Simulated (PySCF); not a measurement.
**Question.** Give a GFN2-xTB geometry of `CO[C@@H]1C=C[C@@H]1C`.

**Answer.** 
```xyz
17
C6H10O angstrom
C      2.4593    0.1750    0.1444
O      1.1277    0.6160    0.2124
C      0.2661   -0.3124    0.8138
C     -0.1561   -1.5316    0.0180
C     -1.4412   -1.1971    0.0177
C     -1.2417    0.0947    0.7688
C     -1.5558    1.3674    0.0033
H      2.5596   -0.7149   -0.4869
H      2.8523   -0.0550    1.1434
H      3.0322    0.9917   -0.2910
H      0.6266   -0.5611    1.8261
H      0.4037   -2.3632   -0.3698
H     -2.3347   -1.6586   -0.3621
H     -1.7127    0.1201    1.7551
H     -1.1948    2.2331    0.5520
H     -2.6305    1.4597   -0.1393
H     -1.0671    1.3484   -0.9663
```

Any rigid rotation of these coordinates is as good. Atoms count from 1 in this order. The 5 C–C bonds span 1.328 Å (C4=C5, drawn double) to 1.562 Å (C3–C6, drawn single), a spread of 0.234 Å. The 4-membered ring C3–C4–C5–C6 has internal angles of 85.3° to 95.0° (sum 360°, against 360° for a flat polygon); it is almost planar, 0.01 Å rms from its mean plane, widest ring torsion 2°. Of the pairs four or more bonds apart, O2···H17 is among the closest relative to their van der Waals radii: 2.60 Å, 95 % of the sum of Bondi's values.

Bonds between heavy atoms (Å): C1–O2 1.404, O2–C3 1.402, C3–C4 1.516, C4=C5 1.328, C5–C6 1.508, C6–C7 1.518, C3–C6 1.562.

Structure optimised with GFN2-xTB, isolated species.

Point group: C1 (no symmetry element, even within 0.4 Å). GFN2-xTB frequencies: not computed here. One conformer, not necessarily the lowest (C1–O2–C3–C4 -75°).

Cost: the PBE0/pcSseg-1 NMR shielding run behind this (17 atoms in its input) needed 24 s of wall time on one thread of Intel Xeon Platinum 8375C, with a peak memory of 0.76 GiB. The host was shared with other jobs.
